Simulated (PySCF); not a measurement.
Precursor series Ti F-CH3. All species are isolated molecules in the gas phase. One relaxed conformer stands for each flexible species; it need not be the lowest. All members: neutral, multiplicity 1. Level: TPSSh-D3(BJ)/def2-TZVP // BP86-D3(BJ)/def2-SVP (PySCF), beside PBE-D3(BJ)/def2-TZVP // BP86-D3(BJ)/def2-SVP (PySCF) at the same geometries.  Orbital energies are measured against the vacuum level.

```csv
species,"HOMO, PBE (eV)","HOMO, TPSSh-D3(BJ) (eV)"
[Ti(F)4],-10.43,-11.38
[Ti(F)3(CH3)],-7.36,withheld
[Ti(F)2(CH3)2],-6.85,-7.54
[Ti(F)(CH3)3],-6.47,-7.13
[Ti(CH3)4],-6.14,-6.78
```

Question: Fit y = a + b·x, y being the HOMO at the first level, to the 4 complete rows by least squares, with x = the PBE value in eV. Give a, b and the rms residual, and predict the withheld value.

Answer: Means of the 4 rows: x̄ = -7.4725, ȳ = -8.2075 eV. Σ(x − x̄)² = 11.915 and Σ(x − x̄)(y − ȳ) = 12.781, so b = 1.073 and a = ȳ − b·x̄ = -0.190 eV. The rms residual is 0.002 eV. At x = -7.36 the line gives -8.09 eV. The run for [Ti(F)3(CH3)] gave -8.04 eV, so the line is off by 0.05 eV, more than twice the rms residual.

Codes: PySCF.
